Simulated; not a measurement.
`BCC(C)=S`. Total charge 0; spin multiplicity 1. The geometry is a stationary point of PBE0-D4/def2-TZVP. It is one conformer, not always the lowest.

```xyz
12

B    -1.765    0.229   -0.140
C    -0.551   -0.689   -0.488
C     0.615   -0.565    0.429
C     1.448    0.660    0.250
S     0.928   -1.676    1.570
H    -2.823    0.001   -0.648
H    -1.650    1.176    0.581
H    -0.870   -1.728   -0.598
H    -0.287   -0.332   -1.502
H     0.813    1.553    0.248
H     1.939    0.625   -0.729
H     2.204    0.748    1.026
```

**Question.** What is the dipole moment at r2SCAN/def2-TZVPP? (Estimate.)

**Answer.** Computed: 2.98 D, with components (-0.37, 1.80, -2.35) D in this frame, pointing from negative to positive charge.

**Question.** And with PBE, B3LYP, ωB97M-V? (Best estimate.)

**Answer.** Computed: PBE 2.79 D, B3LYP 2.86 D, ωB97M-V 2.83 D.

**Question.** Give the Mulliken charges with r2SCAN, PBE, B3LYP in def2-TZVPP. (Estimate.)

**Answer.** The calculation gave: 
```tsv
atom	r2SCAN	PBE	B3LYP
B1	-0.01	-0.06	-0.08
C2	-0.07	-0.11	-0.12
C3	0.08	0.10	0.10
C4	-0.12	-0.21	-0.22
S5	-0.25	-0.26	-0.25
H6	0.01	0.03	0.05
H7	0.01	0.03	0.04
H8	0.08	0.11	0.11
H9	0.07	0.09	0.08
H10	0.07	0.09	0.09
H11	0.06	0.09	0.09
H12	0.07	0.09	0.10
```

B3LYP here is the variant with VWN-RPA as its local correlation; programs differ in this.

Wall-clock times of runs on this molecule (12 atoms): PBE0-D4/def2-TZVPP single point, 3.5 s; wB97M-V/def2-TZVPP single point, 14 s; PBE0-D4/def2-TZVP relaxation, 52 s. They ran on 4 threads of Arm Neoverse V1. The hosts were shared, so the times are rough. The program was a development build.
